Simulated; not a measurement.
Reactions of C2HF3 (`FC=C(F)F`).

Gas-phase electronic energies from the program, PBE0-D4/def2-TZVP geometries. CBS: MP2 limit from def2 TZ/QZ plus the TZ coupled-cluster correction, frozen cores. This one scheme is used for every species, atoms too. Double bonds are as drawn, so ΔE can hold a change between cis and trans. Functionals use def2-TZVPP. Open shells (•) are unrestricted, without spin–orbit coupling. Spin–orbit coupling would lower the free atoms: a little for C, F. def2 core potentials past Kr. For Br, I outer-core shells are correlated without core-valence functions, so the limit isn't a true one: a few kJ/mol of doubt a bond, and 10 to 20 or more in all where bonds break to atoms. Scalar relativity is left out up to krypton. One conformer a species, not always the lowest.

```tsv
reaction	PBE-D4 (kJ/mol)	ωB97X-V (kJ/mol)
`FC=C(F)F` + NH₃ → `NC=C(F)F` + H–F	-43	-40
`FC=C(F)F` → 2 C• + 3 F• + H•	2591	2452
`FC=C(F)F` + HBr → `F/C=C(\F)Br` + H–F	-8	0
`FC=C(F)F` + HI → `F/C=C(/F)I` + H–F	-15	-5
`FC=C(F)F` + H₂ → `C=C(F)F` + H–F	-123	-128
```

**Question.** Give the CCSD(T)/CBS values in the same order. (Estimate.)

**Answer.** Computed: -49, 2438, -16, -27, -143 kJ/mol.

Largest T1 diagnostic: 0.013, for `FC=C(F)F`.

Wall times of runs on species here (2 to 8 atoms): PBE0-D4/def2-TZVPP single point (10 runs), 0.05 to 7 s each; CCSD(T)/def2-TZVPP single point (10 runs), 0.1 s to 4.1 min each. They ran on 2 threads of various AMD EPYC and Intel Xeon processors (where recorded). Some hosts were shared, so the times are rough. The program was a development build.
